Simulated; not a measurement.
`C[SiH2][SiH2]F` and `C[SiH](Cl)[SiH2]F` differ in one atom or group.

PBE0-D4/def2-TZVP geometries, multiplicity 1. Each molecule was computed in one conformer, which needn't be the lowest.

```
                                                                                  property  `C[SiH2][SiH2]F`
                                          size of the dipole moment (B3LYP/def2-TZVPP) / D              1.49
                                                        HOMO energy (PBE0/def2-TZVPP) / eV             -8.05
                                            zero-point energy (PBE0-D4/def2-TZVP) / kJ/mol             193.2
ideal-gas entropy at 298 K and 1 bar (rigid rotor, harmonic PBE0-D4/def2-TZVP) / J/(mol·K)               351
                                                   HOMO–LUMO gap (ωB97M-V/def2-TZVPP) / eV             11.34
                                                       HOMO energy (B3LYP/def2-TZVPP) / eV             -7.87
```

Question: What does the change do to each property? (Best estimate.)

Answer: Computed: 
| property | `C[SiH](Cl)[SiH2]F` | shift |
| --- | --- | --- |
| size of the dipole moment (B3LYP/def2-TZVPP) / D | 1.12 | -0.37 |
| HOMO energy (PBE0/def2-TZVPP) / eV | -8.02 | 0.03 |
| zero-point energy (PBE0-D4/def2-TZVP) / kJ/mol | 177.4 | -15.8 |
| ideal-gas entropy at 298 K and 1 bar (rigid rotor, harmonic PBE0-D4/def2-TZVP) / J/(mol·K) | 384 | 33 |
| HOMO–LUMO gap (ωB97M-V/def2-TZVPP) / eV | 10.97 | -0.37 |
| HOMO energy (B3LYP/def2-TZVPP) / eV | -7.83 | 0.04 |

Dipoles are sizes alone; their direction can turn. Modes under 60 cm⁻¹, often nearly free rotors, make the harmonic entropy too high.

Positive LUMOs are unbound, so they and the gaps depend on the basis.

B3LYP here is the variant with VWN-RPA as its local correlation; programs differ in this.

Wall times of runs on species here (11 atoms): PBE0-D4/def2-TZVPP single point (2 runs), 2.1 to 4.8 s each; B97M-V/def2-TZVPP single point (2 runs), 6 to 13 s each; wB97M-V/def2-TZVPP single point (2 runs), 8 to 16 s each; PBE0-D4/def2-TZVP relaxation (2 runs), 19 to 37 s each; PBE0-D4/def2-TZVP vibrational analysis (2 runs), 95 s to 3.8 min each. They ran on 4 threads of AMD EPYC 7B13 or Arm Neoverse V1. The hosts were shared, and the program was a development build.
